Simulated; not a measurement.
**Question.** Name a neutral molecule of Al, B, C, N and H with size of the dipole moment (PBE/def2-TZVPP) between 3.40 and 3.70 D and LUMO energy (B3LYP/def2-TZVPP) between -1.30 and -1.00 eV (PBE0-D4/def2-TZVP geometry).

**Answer.** `B[CH]([AlH2])BN` (3.45 D, -1.18 eV). Other molecules can fit too; these were computed, each in one conformer that needn't be the lowest.

B3LYP here is the variant with VWN-RPA as its local correlation; programs differ in this.

Wall-clock times of runs on this molecule (13 atoms): PBE0-D4/def2-TZVPP single point, 5.5 s; PBE0-D4/def2-TZVP relaxation, 58 s. They ran on 4 threads of AMD EPYC 7R43. The hosts were shared with other jobs. The program was a development build.
